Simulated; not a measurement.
Reactions of C2H8SSi, SMILES `[SiH3]CCS`.

Computed with an electronic-structure code on PBE0-D4/def2-TZVP structures; ΔE is electronic, products minus reactants. CCSD(T)/CBS adds triple-zeta CCSD(T) − MP2 to the extrapolated MP2 energy (def2 sets, frozen cores). This one scheme is used for every species, atoms too. For atomizations the MP2-based limit and the directly extrapolated one differ by several kJ/mol either way, and by 10 to 25 for some Ge, Se and Sn compounds, so smaller differences from it don't rank the levels. No spin–orbit coupling; open shells (•) take unrestricted orbitals. Spin–orbit coupling would lower the free atoms: a little for C, S, Si. Elements past krypton have def2 core potentials. Bonds to Mg, Se, Sn are less sure, by a few kJ/mol each and by 10 to 20 or more in all where they break to atoms, as the def2 sets lack core-valence functions. Scalar relativity is left out up to krypton. Each species was taken in one conformer, which may not be the lowest.

```tsv
reaction	MP2/CBS(def2) (kJ/mol)
`[SiH3]CCS` + `[OH][Mg][OH]` → `[OH][Mg][O][SiH3]` + `CCS`	-133
`[SiH3]CCS` → `CCS` + `[SiH2]`	247
`[SiH3]CCS` + H₂ → `CCS` + SiH₄	-23
`[SiH3]CCS` + `SS` → `[SiH3]CCSS` + H₂S	-23
`[SiH3]CCS` + `C[SeH]` → `C[Se]C[SiH3]` + CH₃SH	-7
`[SiH3]CCS` + trisilane → `[SiH3][SiH2][SiH2][SiH3]` + `CCS`	-14
`[SiH3]CCS` + `[OH][SnH3]` → `SC[O][SnH3]` + `C[SiH3]`	26
`[SiH3]CCS` + NH₃ → `NC[SiH3]` + CH₃SH	59
`[SiH3]CCS` + `NB(O)F` → `OB(F)N[SiH3]` + `CCS`	-66
`[SiH3]CCS` → 2 C• + 8 H• + S• + Si•	4104
```

Question: Give the CCSD(T)/CBS values in the same order. (Estimate.)

Answer: The calculation gave: -133, 227, -29, -19, -4, -19, 22, 54, -65, 4096 kJ/mol.

Largest T1 diagnostic: 0.014, for `[SiH2]`.

Wall times of runs on species here (2 to 14 atoms): PBE0-D4/def2-TZVP relaxation (22 runs), 0.15 to 57 s each; PBE0-D4/def2-TZVP vibrational analysis (20 runs), 0.15 s to 3.4 min each. They ran on 2 to 4 threads of various AMD EPYC, Arm Neoverse and Intel Xeon processors (where recorded). Some hosts were shared, so the times are rough. The program was a development build.
